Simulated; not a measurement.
Species: the astatine ion At+. Configuration: [Xe] 4f14 5d10 6s1 6p4 7p1 (not the ground configuration).

Method: scalar-relativistic Kohn-Sham, exchange-only r2SCAN, spin-polarised, spherical densities, finite nucleus; open shells are filled with parallel spins first (spin-orbit coupling, left out, can overturn this in heavy ions); meta-GGA in the generalised Kohn-Sham scheme; Fermi nuclear charge, rms radius 5.5391 fm; computed with a radial shooting solver on a logarithmic mesh with Libxc functionals.

Energy parts (eV):
| part | energy |
|---|---|
| total | -621948.41 |
| kinetic | 710235.83 |
| electron-nucleus | -1556986.82 |
| Hartree | 235848.19 |
| exchange | -11045.60 |

Orbitals (lengths in bohr, moments of r in powers of bohr; <r^-3> diverges for s and p1/2):
[
 {"orbital": "1s up", "occ.": "1", "eigenvalue (eV)": "-95988.82", "<1/r>": "107.2", "<r^-3>": "-", "<r^2>": "0.0003253"},
 {"orbital": "1s down", "occ.": "1", "eigenvalue (eV)": "-95988.70", "<1/r>": "107.2", "<r^-3>": "-", "<r^2>": "0.0003253"},
 {"orbital": "2s up", "occ.": "1", "eigenvalue (eV)": "-17447.72", "<1/r>": "25.23", "<r^-3>": "-", "<r^2>": "0.004910"},
 {"orbital": "2s down", "occ.": "1", "eigenvalue (eV)": "-17447.70", "<1/r>": "25.23", "<r^-3>": "-", "<r^2>": "0.004910"},
 {"orbital": "2p up", "occ.": "3", "eigenvalue (eV)": "-14843.20", "<1/r>": "21.86", "<r^-3>": "34190", "<r^2>": "0.004237"},
 {"orbital": "2p down", "occ.": "3", "eigenvalue (eV)": "-14843.15", "<1/r>": "21.86", "<r^-3>": "34190", "<r^2>": "0.004237"},
 {"orbital": "3s up", "occ.": "1", "eigenvalue (eV)": "-4281.678", "<1/r>": "9.354", "<r^-3>": "-", "<r^2>": "0.03146"},
 {"orbital": "3s down", "occ.": "1", "eigenvalue (eV)": "-4281.628", "<1/r>": "9.354", "<r^-3>": "-", "<r^2>": "0.03146"},
 {"orbital": "3p up", "occ.": "3", "eigenvalue (eV)": "-3539.569", "<1/r>": "8.382", "<r^-3>": "8062", "<r^2>": "0.03291"},
 {"orbital": "3p down", "occ.": "3", "eigenvalue (eV)": "-3539.509", "<1/r>": "8.382", "<r^-3>": "8062", "<r^2>": "0.03291"},
 {"orbital": "3d up", "occ.": "5", "eigenvalue (eV)": "-2814.497", "<1/r>": "7.832", "<r^-3>": "952.0", "<r^2>": "0.02733"},
 {"orbital": "3d down", "occ.": "5", "eigenvalue (eV)": "-2814.440", "<1/r>": "7.832", "<r^-3>": "952.0", "<r^2>": "0.02733"},
 {"orbital": "4s up", "occ.": "1", "eigenvalue (eV)": "-1028.210", "<1/r>": "4.038", "<r^-3>": "-", "<r^2>": "0.1487"},
 {"orbital": "4s down", "occ.": "1", "eigenvalue (eV)": "-1028.074", "<1/r>": "4.038", "<r^-3>": "-", "<r^2>": "0.1487"},
 {"orbital": "4p up", "occ.": "3", "eigenvalue (eV)": "-784.0168", "<1/r>": "3.616", "<r^-3>": "2021", "<r^2>": "0.1709"},
 {"orbital": "4p down", "occ.": "3", "eigenvalue (eV)": "-783.8725", "<1/r>": "3.616", "<r^-3>": "2021", "<r^2>": "0.1709"},
 {"orbital": "4d up", "occ.": "5", "eigenvalue (eV)": "-510.2574", "<1/r>": "3.256", "<r^-3>": "213.6", "<r^2>": "0.1902"},
 {"orbital": "4d down", "occ.": "5", "eigenvalue (eV)": "-510.0913", "<1/r>": "3.256", "<r^-3>": "213.7", "<r^2>": "0.1901"},
 {"orbital": "4f up", "occ.": "7", "eigenvalue (eV)": "-211.3083", "<1/r>": "2.881", "<r^-3>": "44.90", "<r^2>": "0.2073"},
 {"orbital": "4f down", "occ.": "7", "eigenvalue (eV)": "-211.1293", "<1/r>": "2.882", "<r^-3>": "44.92", "<r^2>": "0.2072"},
 {"orbital": "5s up", "occ.": "1", "eigenvalue (eV)": "-205.0882", "<1/r>": "1.730", "<r^-3>": "-", "<r^2>": "0.7014"},
 {"orbital": "5s down", "occ.": "1", "eigenvalue (eV)": "-204.7434", "<1/r>": "1.729", "<r^-3>": "-", "<r^2>": "0.7016"},
 {"orbital": "5p up", "occ.": "3", "eigenvalue (eV)": "-134.8147", "<1/r>": "1.493", "<r^-3>": "404.2", "<r^2>": "0.9045"},
 {"orbital": "5p down", "occ.": "3", "eigenvalue (eV)": "-134.5125", "<1/r>": "1.494", "<r^-3>": "404.2", "<r^2>": "0.8996"},
 {"orbital": "5d up", "occ.": "5", "eigenvalue (eV)": "-55.5884", "<1/r>": "1.171", "<r^-3>": "30.91", "<r^2>": "1.446"},
 {"orbital": "5d down", "occ.": "5", "eigenvalue (eV)": "-54.7602", "<1/r>": "1.186", "<r^-3>": "31.70", "<r^2>": "1.394"},
 {"orbital": "6s up", "occ.": "1", "eigenvalue (eV)": "-34.5096", "<1/r>": "0.6769", "<r^-3>": "-", "<r^2>": "4.046"},
 {"orbital": "6s down", "occ.": "0", "eigenvalue (eV)": "-30.1726", "<1/r>": "0.6867", "<r^-3>": "-", "<r^2>": "4.040"},
 {"orbital": "6p up", "occ.": "3", "eigenvalue (eV)": "-19.8789", "<1/r>": "0.5448", "<r^-3>": "52.77", "<r^2>": "6.083"},
 {"orbital": "6p down", "occ.": "1", "eigenvalue (eV)": "-15.9123", "<1/r>": "0.5239", "<r^-3>": "47.95", "<r^2>": "6.626"},
 {"orbital": "7p up", "occ.": "1", "eigenvalue (eV)": "-4.8220", "<1/r>": "0.1926", "<r^-3>": "5.499", "<r^2>": "43.39"}
]

The highest occupied level is 7p up at -4.822 eV. The configuration is held as typed, so some empty levels lie below it. The electron density at the nucleus is 3.805e+06 e/bohr^3 (large components only). Summed over all electrons, <r^2> = 100.0 bohr^2, which gives a Langevin (diamagnetic) susceptibility term of -79.2 x 10^-6 cm^3/mol. The density falls to 0.001 e/bohr^3 at r = 4.58 bohr. The spin density at the nucleus is 510.3 e/bohr^3 (1s 0.5, 2s 2.0, 3s 1.8, 4s 1.0, 5s 7.4, 6s 497.6).

Time and hardware: the calculation behind this needed 0.25 s of wall time on one thread (processor not recorded).
